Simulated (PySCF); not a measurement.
Several orderings of computed values.

Each SMILES stands for a single optimised conformer of the isolated species, non-relativistic unless stated. Electronic properties by PySCF.

Dipoles, sizes and rotational constants follow the conformer. The torsions of the flexible species, by atom-mapped SMILES:
- `[CH3:1][O:2][C:3](=[O:4])[c:5]1[cH:6][n:7][cH:8][cH:9][p:10]1`: C1–O2–C3–O4 0°, O2–C3–C5–C6 180°
- `[cH:1]1[cH:2][n:3]([CH:4]2[CH2:5][CH2:6][CH2:7]2)[n:8][n:9]1`: C2–N3–C4–C5 -128°
- `[CH2:1]=[C:2]([CH3:3])[C@H:4]([SiH3:5])/[C:6]([F:7])=[CH:8]\[F:9]`: C1–C2–C4–Si5 84°, C2–C4–C6–F7 77°
- `[CH3:1][O:2][C:3](=[O:4])[c:5]1[cH:6][n:7][n:8]([CH3:9])[n:10]1`: C1–O2–C3–O4 0°, O2–C3–C5–C6 180°
- `[cH:1]1[cH:2][cH:3][c:4](-[c:5]2[cH:6][cH:7][cH:8][s:9]2)[n:10][cH:11]1`: C3–C4–C5–C6 180°
- `[F:1][C:2]([F:3])([F:4])[C:5]([F:6])([F:7])[C:8]1=[CH:9][CH2:10][CH:11]=[CH:12]1`: F1–C2–C5–F6 173°, C2–C5–C8–C9 -106°
- `[CH2:1]=[CH:2][n:3]1[c:4]([CH3:5])[n:6][n:7][c:8]1[CH3:9]`: C1–C2–N3–C4 6°
- `[CH3:1][CH:2]([CH3:3])[c:4]1[cH:5][cH:6][n:7][n:8][n:9]1`: C1–C2–C4–C5 -119°
- `[CH3:1][c:2]1[cH:3][cH:4][cH:5][c:6]([P@@:7](=[O:8])([O-:9])[OH:10])[cH:11]1`: C5–C6–P7–O8 172°, H–O10–P7–C6 93°
- `[CH3:1][O:2]/[C:3]([F:4])=[C:5]1[C:6]=[C:7]\1[F:8]`: C1–O2–C3–F4 0°
- `[CH2:1]=[CH:2][c:3]1[c:4]([CH3:5])[n:6][n:7][n:8]1[CH3:9]`: C1–C2–C3–C4 3°

Question: Rank by HOMO energy, lowest first (PBE0/pcSseg-1 at GFN2-xTB geometries).
A. `c1cn(C2CCC2)nn1`
B. `C=C(C)[C@H]([SiH3])/C(F)=C\F`
C. `COC(=O)c1cnn(C)n1`
D. `C1=CC=C(C2=CC=CS2)N=C1`
E. `COC(=O)c1cnccp1`

Answer: C (-7.93 eV), E (-7.59 eV), A (-7.48 eV), B (-7.10 eV), D (-6.40 eV).

Question: By how much do the two ends of that ranking differ?

Answer: By 1.53 eV, between `c1ccc(-c2cccs2)nc1` and `COC(=O)c1cnn(C)n1`.

Question: Rank by dipole moment, highest first (PBE0/pcSseg-1 at GFN2-xTB geometries).
A. `c1ccc(-c2cccs2)nc1`
B. `COC(=O)C1=NN(C)N=C1`
C. `COC(=O)C1=PC=CN=C1`
D. `C=CN1C(C)=NN=C1C`
E. `FC(F)(F)C(F)(F)C1=CCC=C1`
F. `CC(C)c1ccnnn1`

Answer: D (5.23 D), F (5.06 D), E (3.37 D), C (2.83 D), B (2.62 D), A (1.19 D).

Question: Rank by smallest rotational constant, highest first (GFN2-xTB).
A. `CO/C(F)=C1[C]=C\1F` [radical]
B. `Cc1cccc([P@@](=O)([O-])O)c1`
C. `C=C(C)[C@H]([SiH3])/C(F)=C\F`
D. `C1=CN(C2CCC2)N=N1`
E. `COC(=O)C1=NN(C)N=C1`

Answer: D (1.038 GHz), A (0.949 GHz), C (0.878 GHz), E (0.658 GHz), B (0.538 GHz).

Question: Give the two extremes of that set in cm⁻¹.

Answer: `Cc1cccc([P@@](=O)([O-])O)c1`: 0.0179 cm⁻¹; `c1cn(C2CCC2)nn1`: 0.0346 cm⁻¹.

Question: Rank by HOMO–LUMO gap, highest first (PBE0/pcSseg-1 at GFN2-xTB geometries).
A. `c1nn(nc1C(OC)=O)C`
B. `FC(F)(F)C(F)(F)C1=CCC=C1`
C. `CC(C)c1ccnnn1`
D. `C=Cc1c(C)nnn1C`

Answer: A (6.90 eV), B (5.83 eV), D (5.52 eV), C (5.26 eV).

Question: Give the two extremes of that set in kcal/mol.

Answer: `CC(C)c1ccnnn1`: 121 kcal/mol; `COC(=O)c1cnn(C)n1`: 159 kcal/mol.

Run times: 11 timed runs behind this (inputs of 11 to 19 atoms) took 22 s to 2.1 min of wall time each (median 54 s), on one thread of various Arm Neoverse and Intel Xeon processors (where recorded). Some hosts were shared, so the times are rough.
